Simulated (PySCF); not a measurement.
Orbital gap (eV) of eight silicon and germanium compounds: PBE beside r2SCAN, computed with PySCF for isolated molecules in the bases named; differences from unrounded values. The eight are the first of their class met in an unordered collection, after screening for sound electronic states; none was chosen by its value. Each molecule has one DFT geometry for both levels.

```json
[
 {"molecule": "C₂H₉FSi₂, SMILES F[Si@@H](C)[SiH2]C", "basis": "def2-TZVP", "r2SCAN": "6.03", "PBE": "5.45", "difference": "-0.58"},
 {"molecule": "B(Cl)(GeH3)(OMe) (CH6BClGeO), SMILES CO[B](Cl)[GeH3]", "basis": "def2-TZVP", "r2SCAN": "5.40", "PBE": "4.89", "difference": "-0.51"},
 {"molecule": "H7NOSi2, SMILES N[SiH2]O[SiH3]", "basis": "def2-TZVP", "r2SCAN": "6.46", "PBE": "5.71", "difference": "-0.75"},
 {"molecule": "Si(F)2(H)(nPr) (C3H8F2Si), SMILES F[SiH](F)CCC", "basis": "def2-TZVP", "r2SCAN": "7.72", "PBE": "6.96", "difference": "-0.76"},
 {"molecule": "C2H4ClNSi, SMILES [SiH2](CC#N)Cl", "basis": "def2-TZVP", "r2SCAN": "7.17", "PBE": "6.49", "difference": "-0.68"},
 {"molecule": "CH5ClF2Si2, SMILES FC[Si@H](F)[SiH2]Cl", "basis": "def2-TZVP", "r2SCAN": "5.72", "PBE": "5.14", "difference": "-0.58"},
 {"molecule": "Ge(Cl)(OH)2(OMe) (CH5ClGeO3), SMILES C[O][Ge]([OH])([OH])[Cl]", "basis": "def2-TZVP", "r2SCAN": "5.73", "PBE": "5.00", "difference": "-0.72"},
 {"molecule": "C3H4F2Si, SMILES C#C[Si](C)(F)F", "basis": "def2-TZVP", "r2SCAN": "6.49", "PBE": "5.99", "difference": "-0.50"}
]
```

PBE lies below r2SCAN in 8 and above it in 0 of the eight; the mean signed difference is -0.64 and the largest -0.76 eV.
